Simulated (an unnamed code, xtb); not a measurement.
One start relaxed at several levels (xtb for GFN2-xTB, else the unnamed code in def2-TZVP; correlated levels with the program's default frozen cores; the unnamed code runs restricted): SiGeCl2, start arrangement: twisted.

```xyz
4

Si     0.1625    -1.2197    -0.6003
Ge     0.8764     0.2935     0.9925
Cl    -0.1669    -0.2211    -2.4516
Cl    -0.8720     1.1475     2.0595
```
Charge 0, spin multiplicity 1.

MP2 started from a stationary point reached with PBE0-D3(BJ)/def2-TZVP. Bonds are judged by distance (1.2 times the sum of covalent radii, 1.32 for bridging hydrogen, 1.5 where pieces are held stiffly; atoms across a flat four-ring of two O, N, S or halogen bridges, and doubly bridged s-block atoms, are not joined).

```json
[
 {"level": "GFN2-xTB", "first stationary point": "minimum", "lowering from it (kcal/mol)": "0.0", "final structure": "three-dimensional, 4 bonds (1 Cl with 1 neighbour, 1 Cl with 2 neighbours, 1 Ge with 3 neighbours, 1 Si with 2 neighbours)", "point group": "C1", "Cl–Ge bonds (Å)": "2.229 to 2.511", "Cl–Si bonds (Å)": "2.316", "Ge–Si bonds (Å)": "2.476", "lowest mode (cm⁻¹)": "79", "rough cost (core-s, shared machine)": "-"},
 {"level": "PBE0-D3(BJ)", "first stationary point": "minimum", "lowering from it (kcal/mol)": "0.0", "final structure": "three-dimensional, 5 bonds (2 Cl with 2 neighbours, 1 Ge with 3 neighbours, 1 Si with 3 neighbours)", "point group": "Cs", "Cl–Ge bonds (Å)": "2.436", "Cl–Si bonds (Å)": "2.309", "Ge–Si bonds (Å)": "2.408", "lowest mode (cm⁻¹)": "149", "rough cost (core-s, shared machine)": "200"},
 {"level": "MP2", "first stationary point": "minimum", "lowering from it (kcal/mol)": "0.0", "final structure": "three-dimensional, 5 bonds (2 Cl with 2 neighbours, 1 Ge with 3 neighbours, 1 Si with 3 neighbours)", "point group": "Cs", "Cl–Ge bonds (Å)": "2.419", "Cl–Si bonds (Å)": "2.308", "Ge–Si bonds (Å)": "2.402", "lowest mode (cm⁻¹)": "158", "rough cost (core-s, shared machine)": "400 (from a pre-relaxed start)"}
]
```
